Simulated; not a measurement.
Input for the program:
Input:
```yaml
crystal:
  periodic: [false, false, false]
  atoms:
    - {symbol: C, position_ang: [0.00106484, 0.16389984, 0.01623868]}
    - {symbol: H, position_ang: [-0.88481843, -0.48695954, -0.03874538]}
    - {symbol: H, position_ang: [0.87842936, -0.49643949, -0.05868670]}
basis:
  gaussian:
    orbitals: aug-cc-pVDZ
hamiltonian:
  xc: {name: BHLYP}
accuracy: high
```

The run treats CH2 as a closed-shell singlet, which is an excited state: methylene's ground state is a triplet.

What does this run give for the number of basis functions, total energy?


| Item | Value |
|---|---|
| number of basis functions | 41 |
| total energy (singlet) | -39.1139 Eh |
